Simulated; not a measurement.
FS, charge -1, singlet, geometry from GFN2-xTB (a state made from the parent by changing its charge) (a gas-phase anion, which may not be bound at this level); WB97X/def2-SVPD.

The program was given this input:
Input:
```yaml
crystal:
  periodic: [false, false, false]
  atoms:
    - {symbol: F, position_ang: [-0.00000000, -0.00000000, -1.11677952]}
    - {symbol: S, position_ang: [0.00000000, 0.00000000, 0.62818848]}
basis:
  gaussian:
    orbitals: def2-SVPD
hamiltonian:
  xc: {name: wB97X}
total_charge: -1
accuracy: high
```

What the program printed (banner, timings and long lists left out):

```
Functional definition: wB97X
832 factors; integrals over basis functions are off by at most 3.7e-9 eV
250 factors; integrals over basis functions are off by at most 1.7e-9 eV
mean field evaluation 1: about -13541.5537 eV, gradient 5.2e1 eV
mean field evaluation 2: about -13540.2784 eV, gradient 6.4e1 eV
mean field evaluation 4: about -13546.5744 eV, gradient 1.5e0 eV
mean field evaluation 8: about -13546.5802 eV, gradient 1.5e-2 eV
mean field evaluation 16: about -13546.5802 eV, gradient 1.9e-6 eV
mean field -13546.58024685 eV, -497.8276418700 hartree, gradient 6.5e-9 eV, S^2 0.000000; 0 other end points of the search recorded, 0 dependent functions left out
reference -13546.58024467 eV, -497.8276417896 hartree; 13, 13 occupied and 37, 37 virtual orbitals, 832 factors
Total energy: -13546.58024467 eV, -497.8276417896 hartree
```
